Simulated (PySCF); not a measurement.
Compound: C6H13NOSi.
Cartesian coordinates in Å at the GFN2-xTB level; atoms count from 1:
```
atom  x, y, z in Å
C1    -2.2908    1.2442   -0.9164
Si2   -1.2540    0.0058    0.0817
C3    -2.3097   -1.4466    0.7077
C4     0.3697   -0.5474   -0.7653
C5     1.3915    0.4021   -0.1272
C6     2.7595   -0.1852   -0.1619
N7     3.6705    0.3477   -0.8386
C8     0.9079    0.6658    1.3078
O9    -0.4903    0.7723    1.3244
H10   -3.0263    1.7197   -0.2760
H11   -2.8268    0.7461   -1.7165
H12   -1.6825    2.0276   -1.3577
H13   -2.8537   -1.9110   -0.1073
H14   -1.7130   -2.2146    1.1907
H15   -3.0393   -1.0966    1.4303
H16    0.6129   -1.5799   -0.5103
H17    0.3980   -0.4656   -1.8479
H18    1.3975    1.3459   -0.6764
H19    2.8693   -1.1137    0.4215
H20    4.5683   -0.1320   -0.8321
H21    1.2059   -0.1602    1.9654
H22    1.3252    1.5951    1.7033
```

Computed at PBE0/pcSseg-1 (PySCF, non-relativistic), with Q(14N) = 0.02044 b, Q(17O) = −0.0256 b: N7, 14N (I = 1): χzz = -4.907 MHz, η = 0.395; O9, 17O (I = 5/2): χzz = -10.27 MHz, η = 0.399.

Task: Find the zero-field quadrupole resonance frequencies of 14N at N7.

Result: From ν± = (3/4)|χ|(1 ± η/3) and ν0 = |χ|η/2: ν+ 4.165 MHz, ν− 3.195 MHz, ν0 0.970 MHz (imine nitrogen).

Task: Find the zero-field quadrupole resonance frequencies of 17O at O9.

Result: From the eigenvalues of H = χ/[4I(2I − 1)] × [3Iz² − I(I + 1) + η(Ix² − Iy²)], steps between neighbouring levels, labelled as for η = 0: ±1/2↔±3/2 1.787 MHz, ±3/2↔±5/2 2.992 MHz (silyl ether oxygen).

In a crystal, neighbours and librations shift these lines. Isolated species at its GFN2-xTB geometry (one conformer only). GFN2-xTB bond lengths can be off by several hundredths of an ångström, more for odd bonds, and the gradients follow them. With a basis this small, the couplings can be 20 % off.

The PBE0/pcSseg-1 NMR shielding run behind this (22 atoms in its input) took 67 s of wall time on one thread of Arm Neoverse V1, with a peak memory of 1.1 GiB. The host was shared, so the time is rough.
